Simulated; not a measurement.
The numbers below are computed, except where a source is named.
Correlation energies from several functionals, in hartree. Species: Be [He] 2s2; Ra [Rn] 7s2; Th4+ [Rn]; Mc [Rn] 5f14 6d10 7s2 7p3; Mn+ [Ar] 3d5 4s1. Level of theory: non-relativistic Kohn-Sham, PBE, spin-polarised, spherical densities, point nucleus (a radial shooting solver on a logarithmic mesh with Libxc functionals). Every spin shell is full or empty, so the densities are truly spherical. Functionals are evaluated on that one density, not self-consistently.

functional,Be,Ra,Th4+,Mc,Mn+
PW92,-0.22437,-9.1827,-9.2452,-12.518,-1.9974
PZ,-0.22410,-9.1939,-9.2568,-12.535,-1.9857
Wigner,-0.18369,-4.7333,-4.6801,-6.1785,-1.1265
Chachiyo,-0.21918,-9.0854,-9.1502,-12.395,-1.9588
LYP,-0.095138,-4.7557,-4.7584,-6.3906,-1.0396
P86,-0.093238,-6.1086,-6.1309,-8.5161,-1.1490
PW91,-0.094175,-5.8198,-5.8543,-8.1368,-1.1079
AM05,-0.19651,-8.6623,-8.7299,-11.885,-1.8327
revTPSS,-0.092460,-5.4736,-5.4942,-7.6634,-1.0333
B95,-0.092817,-6.7584,-6.8370,-9.5406,-1.1975

Time and hardware: 5 timed runs behind this took 0.08 to 0.34 s of wall time each (median 0.28 s), on one thread (processor not recorded).
